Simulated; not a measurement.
Reactions of `[NH2][Hf]([NH2])([OH])[OH]`.

Computed with an electronic-structure code on PBE0-D4/def2-TZVP structures; ΔE is electronic, products minus reactants. CCSD(T)/CBS is the MP2 limit (def2-TZVPP, def2-QZVPP) plus CCSD(T) − MP2 in def2-TZVPP, frozen cores. This one scheme is used for every species. def2 core potentials past Kr. For Hf outer-core shells are correlated without core-valence functions, which leaves a few kJ/mol of doubt a bond. One conformer a species, not always the lowest.

Problem. Order these by ΔE at CCSD(T)/CBS, lowest first. (Estimate.)
A. `[NH2][Hf]([NH2])([OH])[OH]` + H–F → `[NH2][Hf]([OH])([OH])[F]` + NH₃
B. `[NH2][Hf]([NH2])([OH])[OH]` + CH₃OH → `C[O][Hf]([NH2])([OH])[OH]` + NH₃
C. `[NH2][Hf]([NH2])([OH])[OH]` + HCl → `[NH2][Hf]([NH2])([OH])[Cl]` + H₂O
D. `[NH2][Hf]([NH2])([OH])[OH]` + H₂O → `[NH2][Hf]([OH])([OH])[OH]` + NH₃

Solution. A (-118.7 kJ/mol), B (-73.9 kJ/mol), D (-63.8 kJ/mol), C (-47.4 kJ/mol).

Largest T1 diagnostic: 0.015, for `[NH2][Hf]([OH])([OH])[F]`.

Wall-clock times of runs on species here: PBE0-D4/def2-TZVP vibrational analysis (9 runs), 0.8 s to 2.5 min each. They ran on 2 to 4 threads of various AMD EPYC, Arm Neoverse and Intel Xeon processors (where recorded), plus one NVIDIA H100 GPU for one of the runs. Some shared hosts and GPUs; development build.
